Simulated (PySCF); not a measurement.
## Working out the ionisation energy of Te⁺

Te⁺ [Kr] 4d10 5s2 5p3 (4S) → Te²⁺ [Kr] 4d10 5s2 5p2 (3P). All numbers are calculated (PySCF 2.14, scalar relativity through the core potential, in def2-QZVPPD with the def2 core potential (28 electrons) (8s7p5d4f1g, 91 functions)). Frozen: 4s2 4p6 4d10. Energies in hartree (1 hartree = 27.21139 eV):

| part | Te⁺ (lower) | Te²⁺ (upper) |
| --- | --- | --- |
| UHF | -266.722714 | -266.048278 |
| CCSD correlation | -0.080794 | -0.064401 |
| (T) | -0.002732 | -0.001515 |

**Question.** What does Hartree-Fock give?

**Answer.** (-266.048278) − (-266.722714) = 0.674436 hartree = 18.352 eV.

**Question.** What do CCSD and CCSD(T) give?

**Answer.** The CCSD correlation energies differ by 0.016393 hartree = 0.446 eV and the triples by 0.001217 hartree = 0.033 eV, so CCSD gives 18.798 eV and CCSD(T) 18.831 eV.

Reference: 18.6 ± 0.4 eV (measured; NIST Atomic Spectra Database, ionization energies), between the lowest levels; spin-orbit coupling is absent from the calculation.

What remains against the reference includes basis incompleteness, the frozen core and higher excitations.
